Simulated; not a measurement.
Start from `C=C[Si@@H](O)[Si@@H](O)F` and change one atom or group to get `C=C[SiH](O)I`.

PBE0-D4/def2-TZVP geometries, multiplicity 1. Each molecule was computed in one conformer, which needn't be the lowest.

Elements past krypton have def2 core potentials.

| property | `C=C[Si@@H](O)[Si@@H](O)F` |
| --- | --- |
| size of the dipole moment (B3LYP/def2-TZVPP) / D | 1.19 |
| HOMO–LUMO gap (B3LYP/def2-TZVPP) / eV | 6.33 |
| HOMO energy (PBE0/def2-TZVPP) / eV | -7.43 |
| LUMO energy (B3LYP/def2-TZVPP) / eV | -0.92 |
| size of the dipole moment (ωB97M-V/def2-TZVPP) / D | 1.18 |
| HOMO energy (B3LYP/def2-TZVPP) / eV | -7.25 |

Task: What does the change do to each property? (An estimate is asked.)

Result: the program gave:
```csv
property,`C=C[SiH](O)I`,shift
size of the dipole moment (B3LYP/def2-TZVPP) / D,1.88,0.69
HOMO–LUMO gap (B3LYP/def2-TZVPP) / eV,6.11,-0.22
HOMO energy (PBE0/def2-TZVPP) / eV,-7.54,-0.11
LUMO energy (B3LYP/def2-TZVPP) / eV,-1.19,-0.27
size of the dipole moment (ωB97M-V/def2-TZVPP) / D,1.97,0.79
HOMO energy (B3LYP/def2-TZVPP) / eV,-7.29,-0.04
```

With PBE0 the HOMO falls by 0.11 eV and the LUMO falls by 0.27 eV, so the gap narrows by about 0.16 eV. PBE moves the HOMO by -0.15 eV and ωB97M-V by -0.17 eV. Dipoles are sizes alone; their direction can turn.

B3LYP here is the variant with VWN-RPA as its local correlation; programs differ in this.

Positive LUMOs are unbound, so they and the gaps depend on the basis.

Wall times of runs on species here (10 to 14 atoms): PBE0-D4/def2-TZVPP single point (2 runs), 2.6 to 3 s each on 2 to 4 threads, plus one NVIDIA H100 GPU for one of the runs; PBE0-D4/def2-TZVP vibrational analysis, 2.5 min on 4 threads. They ran on AMD EPYC 7R13 or Arm Neoverse V2. The hosts and some GPUs were shared with other jobs. The program was a development build.
